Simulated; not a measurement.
## 1,2-elimination

Start structure (C$_{2}$H$_{8}$AlN, singlet), relaxed at PBE0-D4/def2-TZVP:

```xyz
12
angstrom
Al 0.5859 0.3320 0.5426
C 1.8842 1.4022 -0.4441
N -0.7337 -0.4699 -0.3259
C -1.7884 -1.2993 0.2151
H -0.8103 -0.3712 -1.3276
H 0.6168 0.1138 2.1157
H 2.8994 1.0171 -0.3038
H 1.8930 2.4372 -0.0875
H 1.6835 1.4236 -1.5184
H -2.7862 -0.8845 0.0269
H -1.6731 -1.3828 1.2987
H -1.7711 -2.3179 -0.1916
```

The step: C₂H₈AlN ([CH3][NH][AlH][CH3]) → CH₄AlN ([CH3][N][AlH]) + CH₄; bonds formed: C2–H5; bonds broken: Al1–C2, N3–H5. Basis: def2-TZVPP and def2-QZVPP; cores frozen in the correlated methods. Extrapolation: Hartree–Fock as exp(−7.88 √X), correlation as X^−2.97. Energies below are by CCSD(T) at an estimated basis limit (MP2 extrapolated from triple and quadruple zeta, plus CCSD(T) − MP2 in triple zeta).

Question: What are the electronic barrier and the energy of the step, from the start structure to the end structure? (Judge from chemistry; the value comes from the calculation.)

Answer: Computed: Barrier 307.3 kJ/mol; step energy 240.4 kJ/mol (uphill); reverse barrier, their difference, 66.9 kJ/mol. Barrier and step energy count from the start structure, the reverse barrier from the end structure.

The saddle point: One imaginary mode of 1035i cm⁻¹.
```json
{"pair": "C2–H5", "start (Å)": "3.34", "saddle (Å)": "1.29", "end (Å)": "1.09"}
{"pair": "Al1–C2", "start (Å)": "1.95", "saddle (Å)": "2.17", "end (Å)": "3.35"}
{"pair": "N3–H5", "start (Å)": "1.01", "saddle (Å)": "1.56", "end (Å)": "3.10"}
```

Zero-point energy (harmonic, PBE0-D4): ZPE is 253.7 kJ/mol at the start and 238.6 kJ/mol at the saddle, so the barrier goes from 307.3 to 292.2 kJ/mol.

T1 diagnostic: at most 0.018.

Labels in which every atom is bracketed show which atoms are joined, not bond orders.

For scale, one of the runs: CCSD(T)/def2-TZVPP, 247 basis functions (an equivalent command: `dft run in.yaml --threads 4`). Time: 75 s of wall clock on 4 CPU threads; the host was shared. Peak host memory: 5 GiB.
